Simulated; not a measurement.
Reactions of `CS[SiH](O)S`.

Isolated molecules relaxed with PBE0-D4/def2-TZVP; ΔE leaves out vibrations. CBS: MP2 limit from def2 TZ/QZ plus the TZ coupled-cluster correction, frozen cores. This one scheme is used for every species, atoms too. Open shells (•) are unrestricted, without spin–orbit coupling. Spin–orbit coupling would lower the free atoms: a little for C, O, S, Si. Elements past krypton have def2 core potentials. Bonds to Sn are less sure, by a few kJ/mol each and by 10 to 20 or more in all where they break to atoms, as the def2 sets lack core-valence functions. Each species was taken in one conformer, which may not be the lowest. Close contacts that the SMILES don't draw, and that count in the energies: S···Al 2.49 Å in `O[SiH]([AlH2])S`.

```json
{"reaction": "`CS[SiH](O)S` + H₂ → `CS[SiH2]S` + H₂O", "CCSD(T)/CBS(def2) (kJ/mol)": "79"}
{"reaction": "`CS[SiH](O)S` + NH₃ → `CS[SiH](N)O` + H₂S", "CCSD(T)/CBS(def2) (kJ/mol)": "4"}
{"reaction": "`CS[SiH](O)S` → C• + 6 H• + O• + 2 S• + Si•", "CCSD(T)/CBS(def2) (kJ/mol)": "?"}
{"reaction": "`CS[SiH](O)S` + H₂ → `CS[SiH2]O` + H₂S", "CCSD(T)/CBS(def2) (kJ/mol)": "48"}
{"reaction": "`CS[SiH](O)S` + H₂S → `O[SiH](S)S` + CH₃SH", "CCSD(T)/CBS(def2) (kJ/mol)": "?"}
{"reaction": "`CS[SiH](O)S` + H–F → `CS[SiH](O)F` + H₂S", "CCSD(T)/CBS(def2) (kJ/mol)": "-84"}
{"reaction": "`CS[SiH](O)S` + `[CH3][SnH2][Cl]` → `O[SiH](S)Cl` + `C[S][SnH2][CH3]`", "CCSD(T)/CBS(def2) (kJ/mol)": "?"}
{"reaction": "`CS[SiH](O)S` + `C[B](C)[AlH2]` → `O[SiH]([AlH2])S` + `CSB(C)C`", "CCSD(T)/CBS(def2) (kJ/mol)": "-72"}
{"reaction": "`CS[SiH](O)S` + `C[SiH2]S[SiH3]` → `O[SiH]([SiH3])S` + `C[SiH2]SSC`", "CCSD(T)/CBS(def2) (kJ/mol)": "158"}
{"reaction": "`CS[SiH](O)S` + H–F → `CS[SiH](F)S` + H₂O", "CCSD(T)/CBS(def2) (kJ/mol)": "-38"}
```

Problem. Fill in the missing values. (An estimate is asked.)

Solution. The calculation gave: `CS[SiH](O)S` → C• + 6 H• + O• + 2 S• + Si•: +3880.1 kJ/mol; `CS[SiH](O)S` + H₂S → `O[SiH](S)S` + CH₃SH: +4.2 kJ/mol; `CS[SiH](O)S` + `[CH3][SnH2][Cl]` → `O[SiH](S)Cl` + `C[S][SnH2][CH3]`: +0.1 kJ/mol.

Largest T1 diagnostic: 0.013, for `O[SiH]([AlH2])S`.

Wall-clock times of runs on species here (2 to 14 atoms): PBE0-D4/def2-TZVP relaxation (22 runs), 0.15 to 84 s each on 2 to 4 threads, plus one NVIDIA H100 GPU for one of the runs; PBE0-D4/def2-TZVP vibrational analysis (19 runs), 0.15 s to 5.2 min each on 2 to 4 threads, plus one NVIDIA H100 GPU for one of the runs. They ran on various AMD EPYC, Arm Neoverse and Intel Xeon processors (where recorded). Some hosts and some GPUs were shared, so the times are rough. The program was a development build.
